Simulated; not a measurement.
Isolated molecules relaxed with PBE0-D4/def2-TZVP; ΔE leaves out vibrations. CCSD(T)/CBS adds triple-zeta CCSD(T) − MP2 to the extrapolated MP2 energy (def2 sets, frozen cores). DFT in def2-TZVPP.

Reaction (cleavage of the Si–Si bond): `B[SiH]([SiH3])Cl` + `[SiH3]C1=CN1` → `[SiH3]C1=CN1[SiH3]` + `B[SiH2]Cl`

(1) Is it downhill or uphill in electronic energy at CCSD(T)/CBS, and by how much? (An estimate is asked.)

(2) What do these levels give: ωB97M-V, HF/def2-TZVPP, CCSD/def2-TZVPP, SCS-MP2/def2-QZVPP, MP2/CBS(def2), CCSD/CBS(def2)? (Estimate.)

Largest T1 diagnostic among the species: 0.014.

## Answers

(1) The calculation gave: Downhill: ΔE = -0.19 eV.

(2) The program gave: ωB97M-V -0.21, HF/def2-TZVPP -0.33, CCSD/def2-TZVPP -0.19, SCS-MP2/def2-QZVPP -0.31, MP2/CBS(def2) -0.29, CCSD/CBS(def2) -0.19 eV.

From PBE to PBE0 (25 % exact exchange), in def2-TZVPP and without D4, ΔE moves by −0.04 eV. In def2-TZVPP, CCSD(T) changes the Hartree–Fock value by +0.14 eV (the triples alone add +0.00 eV) and MP2 changes it by +0.04 eV.

Wall times of runs on species here (7 to 12 atoms): PBE0-D4/def2-TZVPP single point (4 runs), 1.6 to 4.7 s each on 2 to 4 threads; PBE0-D4/def2-TZVP vibrational analysis (3 runs), 45 s to 3.1 min each on 2 threads. They ran on Arm Neoverse V1 or Arm Neoverse V2. The hosts were shared, and the program was a development build.
